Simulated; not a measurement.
## C2H7Sb: structure from calculated spectroscopic constants

These gas-phase data were calculated for one isomer of C2H7Sb at B3LYP-D3(BJ)/def2-SVP (harmonic, unscaled wavenumbers; equilibrium rotational constants with average atomic masses):

- rotational constants: 22.34, 2.74, 2.596 GHz
- all wavenumbers above 1500 cm⁻¹: 3119, 3096, 3090, 3048, 3015, 1908, 1902

Candidates:

(1) `C[CH2][SbH2]`, a singlet
(2) `[CH3][SbH][CH3]`, a singlet

Which candidate do the data belong to?

Candidate (1). 5 modes lie between 2750 and 3290 cm⁻¹, one for each C–H bond, while (2) has 6.

The same quantities for all candidates:

```tsv
	rotational constants (GHz)	wavenumbers above 1500 cm⁻¹	E above the lowest, B3LYP-D3(BJ)/def2-SVP (kcal/mol)
(1)	22.34, 2.74, 2.596	3119, 3096, 3090, 3048, 3015, 1908, 1902	3.3
(2)	7.667, 5.533, 3.489	3161, 3160, 3151, 3150, 3046, 3044, 1893	0.0
```

Harmonic stretches to hydrogen usually lie a few per cent above observed fundamentals. Each candidate is one conformer. Atoms past krypton carry core potentials. Programs: an electronic-structure code.

Time and hardware: 4 timed runs behind this (inputs of 10 atoms) took 9.9 to 90 s of wall time each, on 2 threads of Arm Neoverse V2. Launch command: `dft run input.yaml --threads 2 --pin off --max-ram 4350MiB --events-out events.jsonl --progress --plain --runs-dir runs`. The hosts were shared, and the program was a development build.
